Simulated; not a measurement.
Four-centre ligand exchange

Start structure (CH$_{10}$N$_{2}$Si, closed shell), relaxed at PBE0-D4/def2-TZVP:

Si1  (-1.200, -0.604, -1.604)
N2  (-0.857, -1.611, -0.234)
H3  (0.054, 0.094, -1.977)
H4  (-2.260, 0.354, -1.208)
H5  (-1.681, -1.344, -2.810)
H6  (-0.156, 0.173, 1.034)
N7  (0.191, 1.122, 1.133)
C8  (1.633, 1.154, 0.978)
H9  (-1.638, -2.065, 0.217)
H10  (-0.091, -2.264, -0.315)
H11  (-0.080, 1.456, 2.049)
H12  (1.990, 2.185, 1.051)
H13  (2.199, 0.553, 1.706)
H14  (1.896, 0.797, -0.020)
(Å)

The step: SiNH₅ ([NH2][SiH3]) + CH₅N ([CH3][NH2]) → CH₇NSi ([CH3][NH][SiH3]) + NH₃; bonds formed: Si1–N7, N2–H6; bonds broken: Si1–N2, H6–N7. Basis: def2-TZVPP and def2-QZVPP; cores frozen in the correlated methods. Extrapolation: Hartree–Fock as exp(−7.88 √X), correlation as X^−2.97. Energies below are by CCSD(T) at an estimated basis limit (MP2 extrapolated from triple and quadruple zeta, plus CCSD(T) − MP2 in triple zeta).

Question: What are the electronic barrier and the energy of the step, from the start structure to the end structure? (Judge from chemistry; the value comes from the calculation.)

Answer: The calculation gives: Barrier 141.0 kJ/mol; step energy -1.3 kJ/mol (downhill); reverse barrier, their difference, 142.3 kJ/mol. Barrier and step energy count from the start structure, the reverse barrier from the end structure.

The saddle point: One imaginary mode of 1088i cm⁻¹.
```tsv
pair	start (Å)	saddle (Å)	end (Å)
Si1–N7	3.52	1.99	1.71
N2–H6	2.30	1.19	1.01
Si1–N2	1.73	1.93	3.52
H6–N7	1.01	1.41	4.81
```

Zero-point energy (harmonic, PBE0-D4): ZPE is 305.3 kJ/mol at the start and 298.3 kJ/mol at the saddle, so the barrier goes from 141.0 to 134.0 kJ/mol.

No T1 diagnostic of these runs exceeds 0.010.

Labels in which every atom is bracketed show which atoms are joined, not bond orders.

For scale, one of the runs: CCSD(T)/def2-TZVPP, 275 basis functions, launched by `dft run in.yaml --threads 8 --pin off --events-out ev --progress --plain --max-ram 19148MiB`. The run took 110 s on 8 CPU threads of an Arm Neoverse V1 (shared host), with 7.5 GiB of host memory at its peak.
